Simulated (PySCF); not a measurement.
## Continuum solvent and chemical shifts

Structure with atom numbers: `[CH:1]#[C:2][SiH:3]1[CH2:4][CH:5]=[CH:6][CH2:7]1`. Each H is labelled by its parent atom. Ha(C4), Ha(C7) are cis to C2 on the ring; Hb(C4), Hb(C7) are trans to C2 on the ring.

GIAO PBE0/pcSseg-1 in PySCF on one PBE0-D3(BJ)/def2-SVP conformer, non-relativistic, equivalent nuclei averaged. Solvents enter as an IEF-PCM continuum (benzene with ε = 2.3, dichloromethane with ε = 8.9) around the gas-phase geometry. Shifts are referred to TMS computed in the same medium.

In benzene, δ in ppm: C5/C6 141.1, C1 106.2, C2 89.7, C4/C7 19.6, Si3 -28.3, H(C5)/H(C6) 6.10, H(Si3) 4.62, H(C1) 2.59, Hb(C4)/Hb(C7) 1.77, Ha(C4)/Ha(C7) 1.76. Dipole moment 0.34 D.

Q: How does each δ change in the more polar medium?

A: 
```
        atoms                                                environment  Δδ, dichloromethane
        C5/C6                                                  alkene CH                 +0.6
           C1                                     terminal alkyne carbon                 +1.6
           C2                                              alkyne carbon                 +0.5
        C4/C7                               allylic sp3 CH2 bonded to Si                 +0.4
          Si3             silicon bonded to 3 C, H, in a 5-membered ring                 -0.1
  H(C5)/H(C6)                                   hydrogen on an alkene CH                +0.05
       H(Si3)  hydrogen on a silicon bonded to 3 C, in a 5-membered ring                -0.03
        H(C1)                       hydrogen on a terminal alkyne carbon                +0.20
Hb(C4)/Hb(C7)                hydrogen on an allylic sp3 CH2 bonded to Si                +0.08
Ha(C4)/Ha(C7)                hydrogen on an allylic sp3 CH2 bonded to Si                +0.02
```

Changes are relative to benzene. The dipole moment becomes 0.35 D in dichloromethane.

Q: Which nuclei move most (in ppm), and what does the model miss?

A: C1 (terminal alkyne carbon, +1.6 ppm) in dichloromethane. A continuum only polarises the solute; specific hydrogen bonds, the anisotropy of aromatic solvents and changes of geometry or conformer are outside it.

Of two timed runs behind this (PBE0/pcSseg-1 NMR shielding; inputs of 15 atoms), the shorter took 28 s of wall time and the longer 32 s, on one thread (processor not recorded).
